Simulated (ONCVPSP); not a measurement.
## Al ONCV: all-electron and pseudo phase curves

ONCVPSP 4.0.1 input, shortened (lines: element, Z, core and valence counts, functional; n l f; lmax; l rc ep ncon nbas qcut; lloc lpopt rc5 dvloc0; l nproj debl; icmod fcfact rcfact), PBE, scalar-relativistic:

```
  Al 13.00    3    2        4      upf
    1    0    2.00
    2    0    2.00
    2    1    6.00
    3    0    2.00
    3    1    1.00
    1
    0    2.30    0.00    3    6    3.70
    1    3.00    0.00    5   10    2.60
    4    5    1.65    3.00
    0    3    0.60
    1    2    3.80
    3    1.75    1.40
```

The phase is arctan(r·R′/R) of the radial function R(r), unwrapped; energies in Ha, scanned from -2 to 5 Ha. A pole is an energy at which the radial function vanishes at the test radius. The pseudo phase is shifted by a multiple of π to meet the all-electron one at the reference energy, and phase errors are pseudo minus all-electron; the curves can meet again beyond the range given. Levels narrower than the energy grid can be missing from the lists of poles.

| channel | radius (bohr) | reference energy (Ha) | poles, all-electron | poles, pseudo | unbroken range about the reference energy with phases within 0.05 rad | phase error 1 Ha above the reference energy (rad) |
| --- | --- | --- | --- | --- | --- | --- |
| s | 2.33 | -0.28 | 0.72 | 0.72, 4.86 | the whole range | +0.000 |
| p | 3.05 | -0.10 | 0.39, 2.74 | 0.81 | -0.2 to 0.2 | +0.306 |

Note: ghosts flagged at negative energy: p at -808.6 eV; GHOST(+) flagged for p at 100.6 eV, p at 241.7 eV, p at 404.3 eV. A true bound ghost makes a file unfit for plane-wave use.

Phases in the s channel:

```
E (Ha)  all-electron  pseudo
 -1.98         1.229   1.229
 -1.80         1.196   1.196
 -1.62         1.153   1.153
 -1.44         1.095   1.095
 -1.26         1.012   1.012
 -1.08         0.884   0.884
 -0.90         0.670   0.670
 -0.72         0.290   0.290
 -0.54        -0.280  -0.280
 -0.36        -0.790  -0.790
 -0.18        -1.096  -1.096
  0.00        -1.272  -1.272
  0.18        -1.384  -1.384
  0.36        -1.462  -1.462
  0.54        -1.522  -1.522
  0.72        -1.571  -1.571
  0.90        -1.616  -1.616
  1.08        -1.659  -1.659
  1.26        -1.703  -1.703
  1.44        -1.754  -1.754
  1.62        -1.816  -1.816
  1.80        -1.901  -1.901
  1.98        -2.029  -2.029
  2.16        -2.251  -2.253
  2.34        -2.683  -2.691
  2.52        -3.368  -3.383
  2.70        -3.905  -3.920
  2.88        -4.184  -4.195
  3.06        -4.334  -4.343
  3.24        -4.425  -4.434
  3.42        -4.487  -4.496
  3.60        -4.532  -4.541
  3.78        -4.566  -4.576
  3.96        -4.593  -4.605
  4.14        -4.616  -4.630
  4.32        -4.636  -4.652
  4.50        -4.653  -4.672
  4.68        -4.668  -4.692
  4.86        -4.683  -4.713
```

Time and hardware: the ONCVPSP run behind this took 5 s of wall time on one thread (processor not recorded).
